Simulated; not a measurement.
Compare A (`B/C=C/CO`) with its isomer B (`BC(C)C=O`).

Isolated molecules relaxed with PBE0-D4/def2-TZVP; ΔE leaves out vibrations. CCSD(T)/CBS is the MP2 limit (def2-TZVPP, def2-QZVPP) plus CCSD(T) − MP2 in def2-TZVPP, frozen cores. Functionals use def2-TZVPP. B3LYP here is the variant with VWN-RPA as its local correlation; programs differ in this. Each species was taken in one conformer, which may not be the lowest.

Task: Which is lower in electronic energy at CCSD(T)/CBS, and by how much? (An estimate is asked.)

Result: Computed: B, by 28.7 kJ/mol.

Task: Give E(B) − E(A) in kJ/mol with BLYP-D4, HF/def2-TZVPP, MP2/def2-TZVPP, B3LYP-D4, CCSD/def2-TZVPP, B3LYP, PBE-D4. (Best estimate.)

Result: the program gave: BLYP-D4 -29.4, HF/def2-TZVPP 0.7, MP2/def2-TZVPP -40.6, B3LYP-D4 -26.7, CCSD/def2-TZVPP -27.0, B3LYP -22.7, PBE-D4 -48.6. The order is the other way round with HF/def2-TZVPP.

Task: Does the order hold for the free energy at 298.15 K (harmonic terms from PBE0-D4)? (Best estimate.)

Result: the program gave: Yes: G(B) − G(A) = -27.2 kJ/mol, for one conformer each.

Largest T1 diagnostic: 0.014.

From PBE to PBE0 (25 % exact exchange), in def2-TZVPP and without D4, E(B) − E(A) moves by +4.7 kJ/mol. Leaving LDA and LC-ωPBE aside and taking each functional with its dispersion term where it has one, the values, not all of them listed here, spread over 30.1 kJ/mol, from revPBE-D4 to BHLYP-D4. LDA lies −13.9 kJ/mol from PBE without D4.

Wall-clock times of runs on species here (12 atoms): revPBE-D4/def2-TZVPP single point (2 runs), 1.4 to 2 s each; LC-wPBE/def2-TZVPP single point (2 runs), 1.9 to 2.5 s each; MP2/def2-QZVPP single point (2 runs), 18 to 30 s each; CCSD(T)/def2-TZVPP single point (2 runs), 1.9 to 2.5 min each. They ran on 4 threads of Arm Neoverse V1 (where recorded). Some hosts were shared, and the program was a development build.
